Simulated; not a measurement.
`C#CBP` + H₂O → `C#CBO` + PH₃ at 700 K and 1 bar (formal hydrolysis of a B–P bond).

Gas-phase electronic energies from the program, PBE0-D4/def2-TZVP geometries. CCSD(T)/CBS is the MP2 limit (def2-TZVPP, def2-QZVPP) plus CCSD(T) − MP2 in def2-TZVPP, frozen cores. This one scheme is used for every species. One conformer a species, not always the lowest.

| species | CCSD(T)/CBS energy (Eh) | H − E (kJ/mol) | S (J/(mol·K)) |
| --- | --- | --- | --- |
| `C#CBP` | -444.17035 | 191.5 | 399.6 |
| H₂O | -76.37941 | 80.5 | 218.4 |
| `C#CBO` | -177.86821 | 175.4 | 359.0 |
| PH₃ | -342.72256 | 91.5 | 248.3 |

H − E and S are ideal-gas, rigid-rotor, harmonic terms from PBE0-D4/def2-TZVP, for one conformer and one mirror image of each species. 1 Eh = 2625.50 kJ/mol, R = 8.31446 J/(mol·K).

Q: By hand: ΔE, ΔH, ΔS and ΔG.

A: ΔE = (-177.86821) + (-342.72256) − (-444.17035) − (-76.37941) = -0.04101 Eh = -107.7 kJ/mol. Δ(H − E) = 175.4 + 91.5 − 191.5 − 80.5 = -5.1, so ΔH = -112.8 kJ/mol. ΔS = 359.0 + 248.3 − 399.6 − 218.4 = -10.7 J/(mol·K). ΔG = -112.8 − 700 × (-10.7)/1000 = -105.3 kJ/mol.

Q: By hand: the equilibrium constant, and the temperature at which ΔG would vanish if ΔH and ΔS stayed fixed.

A: log₁₀ K = −ΔG/(RT ln 10) = 7.9. ΔG = 0 at ΔH/ΔS = 10542 K, far beyond where these terms or the molecules hold.

The number of gas molecules stays the same, so ΔS is small and ΔH decides. A doubt of 5 kJ/mol in ΔE shifts log₁₀ K by 0.4 here. Other conformers and mirror images would add mixing entropy, several J/(mol·K) or more a flexible species. These are equilibria of isolated gas molecules and say nothing of rates. Largest T1 diagnostic: 0.017 (customary marks: 0.02 for closed shells, 0.045 for open ones).

Wall-clock times of runs on species here (3 to 8 atoms): PBE0-D4/def2-TZVPP single point (4 runs), 0.2 to 2.5 s each; CCSD(T)/def2-QZVPP single point (2 runs), 1.4 to 10 s each; PBE0-D4/def2-TZVP relaxation (4 runs), 0.8 to 21 s each; MP2/def2-QZVPP single point (2 runs), 11 to 16 s each; CCSD(T)/def2-TZVPP single point (4 runs), 0.3 to 44 s each; PBE0-D4/def2-TZVP vibrational analysis (4 runs), 0.8 to 94 s each. They ran on 2 threads of Arm Neoverse V1 or Arm Neoverse V2 (where recorded). Some hosts were shared with other jobs. The program was a development build.
